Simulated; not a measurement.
Program: an electronic-structure code. Geometries: PBE0-D4/def2-TZVP. ΔE: electronic, gas phase. CCSD(T)/CBS adds triple-zeta CCSD(T) − MP2 to the extrapolated MP2 energy (def2 sets, frozen cores). This one scheme is used for every species. DFT in def2-TZVPP. Elements past krypton have def2 core potentials. For In outer-core shells are correlated without core-valence functions, which leaves a few kJ/mol of doubt a bond. Each species was taken in one conformer, which may not be the lowest.

Reaction (substitution at a C–N bond): `C=C[NH][InH2]` + `C#CO` → `C#COC=C` + `[NH2][InH2]`

`C=C[NH][InH2]`:

```xyz
10

C    -1.148    1.001   -0.763
C    -1.096   -0.252   -0.302
N    -0.028   -0.880    0.303
In    1.845   -0.198    0.727
H    -0.306    1.681   -0.699
H    -2.055    1.370   -1.220
H    -1.985   -0.873   -0.403
H    -0.235   -1.829    0.567
H     2.244    1.402    0.295
H     2.766   -1.421    1.495
```

`C#CO`:

```xyz
5

C    -0.832   -0.309    0.671
C     0.121    0.103    0.074
O     1.178    0.587   -0.511
H    -1.679   -0.677    1.196
H     1.212    0.296   -1.430
```

`C#COC=C`:

```xyz
9

C    -2.024    0.313   -0.950
C    -1.038   -0.348   -0.793
O     0.007   -1.101   -0.657
C     1.024   -0.668    0.175
C     1.030    0.461    0.856
H    -2.903    0.892   -1.097
H     1.815   -1.405    0.177
H     1.884    0.694    1.476
H     0.205    1.161    0.813
```

`[NH2][InH2]`:

```xyz
6

N     0.252    0.179   -1.009
In   -0.228   -0.161    0.910
H    -0.188   -0.272   -1.793
H     0.968    0.819   -1.310
H     0.678    0.737    2.052
H    -1.482   -1.302    1.150
```

```
         level  ΔE (eV)
        r2SCAN     0.24
CCSD/CBS(def2)     0.24
```

**Question.** What does CCSD(T)/CBS give? (An estimate is asked.)

**Answer.** Computed: +0.24 eV. The listed levels differ from it by 0.00, 0.00 eV.

Largest T1 diagnostic among the species: 0.016.

CCSD(T)/CBS has its own doubt, a few kJ/mol and more with outer-core shells, so smaller differences from it don't rank the levels.

Wall times of runs on species here (5 to 10 atoms): PBE0-D4/def2-TZVPP single point (4 runs), 0.45 to 2.7 s each; PBE0-D4/def2-TZVP relaxation (4 runs), 3.5 to 36 s each; PBE0-D4/def2-TZVP vibrational analysis (3 runs), 10 s to 2.1 min each; CCSD(T)/def2-TZVPP single point (4 runs), 2.7 s to 2.1 min each. They ran on 2 to 4 threads of Arm Neoverse V1 or Arm Neoverse V2 (where recorded). Some hosts were shared, so the times are rough. The program was a development build.
